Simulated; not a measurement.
Reaction (formal exchange of groups at a Ga–S bond): `[NH2][Ga]([SH])[SH]` + `COCF` → `[NH2][Ga]([F])[SH]` + `COCS`

Calculated with an electronic-structure code (gas phase, PBE0-D4/def2-TZVP geometries, no zero-point term in ΔE). CCSD(T)/CBS is the MP2 limit (def2-TZVPP, def2-QZVPP) plus CCSD(T) − MP2 in def2-TZVPP, frozen cores. This one scheme is used for every species. Functionals use def2-TZVPP. B3LYP here is the variant with VWN-RPA as its local correlation; programs differ in this. For Ga outer-core shells are correlated without core-valence functions, which leaves a few kJ/mol of doubt a bond. Scalar relativity is left out up to krypton. One conformer a species, not always the lowest.

| level | ΔE (kJ/mol) |
| --- | --- |
| PBE-D4 | -4.2 |
| B3LYP-D4 | -3.6 |
| ωB97X-V | -4.4 |
| r2SCAN | -4.0 |
| PBE0 | -0.6 |
| B3LYP | -4.5 |
| HF/def2-TZVPP | 5.4 |
| HF/def2-QZVPP | 2.7 |

What does CCSD(T)/CBS give? (Best estimate.)

The calculation gave: -5.3 kJ/mol. The listed levels differ from it by 1.1, 1.7, 0.9, 1.3, 4.7, 0.8, 10.7, 8.0 kJ/mol.

Largest T1 diagnostic among the species: 0.013.

From PBE to PBE0 (25 % exact exchange), in def2-TZVPP and without D4, ΔE moves by +4.1 kJ/mol. In def2-TZVPP, CCSD(T) changes the Hartree–Fock value by −10.0 kJ/mol (the triples alone add −1.1 kJ/mol) and MP2 changes it by −15.4 kJ/mol.

CCSD(T)/CBS has its own doubt, a few kJ/mol and more with outer-core shells, so smaller differences from it don't rank the levels.

Wall-clock times of runs on species here (7 to 10 atoms): PBE-D4/def2-TZVPP single point (4 runs), 1.3 to 3.9 s each on 2 to 4 threads; PBE0-D4/def2-TZVP vibrational analysis (2 runs), 52 to 82 s each on 4 threads. They ran on AMD EPYC 7R13 or Arm Neoverse V1 (where recorded). Some hosts were shared with other jobs. The program was a development build.
